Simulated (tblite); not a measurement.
Give a GFN2-xTB geometry of `C=C(F)C[SiH2]F`.

Z-matrix in Å and degrees, rows numbered from 1:
```
C 
C   1  1.3194
F   2  1.3601  1  118.83
C   2  1.4824  1  128.66  3   178.39
Si  4  1.9105  2  112.03  1  -112.64
F   5  1.6126  4  105.19  2   177.44
H   1  1.0747  2  121.31  3     0.44
H   1  1.0730  2  120.82  3  -179.80
H   4  1.0892  2  109.11  1    10.20
H   4  1.0930  2  108.63  1   127.47
H   5  1.4518  4  112.75  2   -68.28
H   5  1.4547  4  111.34  2    63.63
```

Si5 (fluorine-bound silicon) is distorted tetrahedral (angles from 105.2° to 115.7°). Of the pairs four or more bonds apart, H8···H9 is among the closest relative to their van der Waals radii: 2.51 Å, 105 % of the sum of Bondi's values. The 2 C–C bonds span 1.319 Å (C1=C2, drawn double) to 1.482 Å (C2–C4, drawn single), a spread of 0.163 Å.

The geometry is computed with GFN2-xTB (gas phase).

Point group: C1 (no symmetry element, even within 0.4 Å). Its GFN2-xTB frequencies are all real (lowest 44 cm⁻¹). One conformer, not necessarily the lowest (C1–C2–C4–Si5 -113°, C2–C4–Si5–F6 177°).

Time: 0.42 s wall. Hardware: Intel Xeon at 2.70 GHz, one thread, no GPU, shared host. This is the geometry optimisation.
